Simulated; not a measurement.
Reactions of BFH4N2 (`NB(N)F`).

Program: an electronic-structure code. Geometries: PBE0-D4/def2-TZVP. ΔE: electronic, gas phase. CCSD(T)/CBS is the MP2 limit (def2-TZVPP, def2-QZVPP) plus CCSD(T) − MP2 in def2-TZVPP, frozen cores. This one scheme is used for every species. DFT in def2-TZVPP. For Ge outer-core shells are correlated without core-valence functions, which leaves a few kJ/mol of doubt a bond. Scalar relativity is left out up to krypton. Each species was taken in one conformer, which may not be the lowest.

```json
{"reaction": "`NB(N)F` + `[SiH3]OCCCl` → `NB(N)O[SiH3]` + `FCCCl`", "PBE-D4 (kcal/mol)": "5.4", "B2PLYP (kcal/mol)": "5.8", "CCSD(T)/CBS(def2) (kcal/mol)": "5.7"}
{"reaction": "`NB(N)F` + `C[SiH2][AlH][CH2]O` → `NB(N)CO` + `C[SiH2][AlH][F]`", "PBE-D4 (kcal/mol)": "-16.3", "B2PLYP (kcal/mol)": "-17.2", "CCSD(T)/CBS(def2) (kcal/mol)": "-17.7"}
{"reaction": "`NB(N)F` + `[CH3][GeH]` → `NBN` + `[CH3][Ge][F]`", "PBE-D4 (kcal/mol)": "-0.9", "B2PLYP (kcal/mol)": "0.5", "CCSD(T)/CBS(def2) (kcal/mol)": "1.3"}
{"reaction": "`NB(N)F` + `CC(C)[O][Ge][O]C(C)C` → `CC(C)OB(N)N` + `CC(C)[O][Ge][F]`", "PBE-D4 (kcal/mol)": "0.8", "B2PLYP (kcal/mol)": "1.4", "CCSD(T)/CBS(def2) (kcal/mol)": "1.6"}
{"reaction": "`NB(N)F` + `COC1=N[SiH]1C` → `COB(N)F` + `C[SiH]1N=C1N`", "PBE-D4 (kcal/mol)": "-8.8", "B2PLYP (kcal/mol)": "-9.1", "CCSD(T)/CBS(def2) (kcal/mol)": "-8.5"}
{"reaction": "`NB(N)F` + `C#C[SiH2]CC` → `CCB(N)N` + `C#C[SiH2]F`", "PBE-D4 (kcal/mol)": "2.6", "B2PLYP (kcal/mol)": "1.1", "CCSD(T)/CBS(def2) (kcal/mol)": "0.6"}
```

Largest T1 diagnostic: 0.014, for `CC(C)[O][Ge][F]`.

Wall-clock times of runs on species here (6 to 23 atoms): PBE-D4/def2-TZVPP single point (19 runs), 1.3 to 11 s each on 2 to 4 threads, plus one NVIDIA H100 GPU for 3 of the runs; PBE0-D4/def2-TZVP vibrational analysis (9 runs), 30 s to 4.4 min each on 2 to 4 threads. They ran on various AMD EPYC and Arm Neoverse processors (where recorded). Some hosts and some GPUs were shared, so the times are rough. The program was a development build.
